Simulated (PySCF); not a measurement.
Compound: C₄H₇F₃GeS.
InChI=1S/C4H7F3GeS/c5-4(6,7)9-3-1-8-2-3/h3H,1-2,8H2

Torsions of this conformer, `[F:1][C:2]([F:3])([F:4])[S:5][CH:6]1[CH2:7][GeH2:8][CH2:9]1`: F1–C2–S5–C6 -175°, C2–S5–C6–C7 172°.

The closed-shell ground state was solved at several levels (PySCF, density fitting, gas phase). Geometry: PBE0-D3(BJ)/def2-SVP, one conformer, isolated molecule. Relativistic effects, spin–orbit coupling among them, are left out although an element past zinc is present.

```json
{"level": "PBE0/pcSseg-1", "basis functions": "219", "total energy (Eh)": "-2930.1945", "HOMO (eV)": "-7.33", "LUMO (eV)": "-0.13", "gap (eV)": "7.20", "dipole (D)": "2.67"}
{"level": "PBE0/def2-SVPD", "basis functions": "270", "total energy (Eh)": "-2929.7812", "HOMO (eV)": "-7.34", "LUMO (eV)": "-0.33", "gap (eV)": "7.01", "dipole (D)": "2.77"}
```

Question: What might KT3/pcSseg-1 (219 basis functions) give for the same quantities?

Answer: Total energy -2947.9398 Eh, HOMO -6.10 eV, LUMO -1.04 eV, gap 5.06 eV, dipole 2.46 D.

Question: Over all these levels, which gives the widest orbital gap and which the narrowest?

Answer: PBE0/pcSseg-1 (global hybrid, 25 % exact exchange) has the widest, 7.20 eV, and KT3/pcSseg-1 (GGA) the narrowest, 5.06 eV. The two share the basis. From the narrowest to the widest the HOMO moves by -1.23 eV and the LUMO by +0.91 eV.

Question: How far do the dipole and the HOMO energy spread over the levels?

Answer: The dipole runs from 2.46 to 2.77 D (mean 2.64 D) and the HOMO from -7.34 to -6.10 eV.

Wall times with 16 atoms in the input: PBE0/pcSseg-1 NMR shielding, 1.7 min; KT3/pcSseg-1 NMR shielding, 2.2 min; TDDFT PBE0/def2-SVPD, 11 min. They ran on one thread of Intel Xeon at 2.5 GHz. This isn't a like-for-like benchmark. The hosts were shared, so the times are rough.
